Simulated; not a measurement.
Question: Charge is removed step by step from the 6d down level of Mc, starting from [Rn] 5f14 6d(up 5, down 5) 7s2 7p3. All-electron calculation, scalar-relativistic Kohn-Sham, BLYP, spin-polarised, spherical densities, finite nucleus; open shells are filled with parallel spins first (spin-orbit coupling, left out, can overturn this in heavy ions); Fermi nuclear charge, rms radius 6.1 fm (estimated from 0.836 A^(1/3) + 0.57 fm). Program: a radial shooting solver on a logarithmic mesh with Libxc functionals. At the starting occupation the eigenvalue is -21.145 eV. Estimate the energy to remove one whole electron from this level, the eigenvalue at the end, and how far E(n) bends from a straight line.

Answer: Delta-SCF 26.402 eV; final eigenvalue -31.942 eV; the deviation from the straight line is -1.351 eV at 0.5 electron removed, the largest on the grid computed. Slater's transition state (half an electron removed) gives 26.349 eV. Integrating minus the eigenvalue over the occupation (Janak's theorem) gives 26.413 eV. In this scalar-relativistic scheme the density is built from large components alone, so the theorem holds only approximately. The mean slope of the eigenvalue, de/dn, is 10.8 eV per electron.

Run times: 5 timed runs behind this took 0.35 to 0.36 s of wall time each (median 0.36 s), on one thread (processor not recorded).
